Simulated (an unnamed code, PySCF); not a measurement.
Molecule: AlN, charge 0, multiplicity 3. 
Structure (B3LYP-D3(BJ)/def2-TZVP (unnamed code) minimum search):
SMILES: [N]=[Al]
```xyz
2

Al     0.0000     0.0000    -0.6274
N      0.0000     0.0000     1.1651
```
Charge 0, spin multiplicity 3.

Wanted: vertical ionisation energy (to the quartet state of charge +1; each state is the SCF solution reached for its spin; for the triplet the Hartree-Fock reference is unstable and T1 is 0.061), in eV. Conventions: valence correlation only, UHF/UKS for unpaired electrons, spin-orbit terms neglected. No relativistic terms. 

| level | program | vertical ionisation energy (eV) |
|---|---|---|
| CAM-B3LYP/def2-TZVPD | unnamed code | 8.64 |
| wB97X-V/def2-TZVPD | unnamed code | 8.56 |
| CCSD/def2-SVPD | unnamed code | 8.35 |
| CCSD/aug-cc-pV(T+d)Z | unnamed code | 8.48 |
| CCSD/def2-TZVPPD | unnamed code | 8.45 |
| CCSD/def2-QZVPPD | unnamed code | 8.50 |
| CCSD(T)/aug-cc-pV(D+d)Z | unnamed code | 8.42 |
| CCSD(T)/def2-TZVPPD | unnamed code | 8.55 |
| CCSD(T)/aug-cc-pV(Q+d)Z | unnamed code | 8.63 |

For comparison, minus the highest occupied orbital energy (PySCF): 6.01 eV at TPSSh/def2-TZVPD, 7.57 eV at M06-2X/def2-TZVPD, 7.22 eV at MN15/def2-TZVPD.
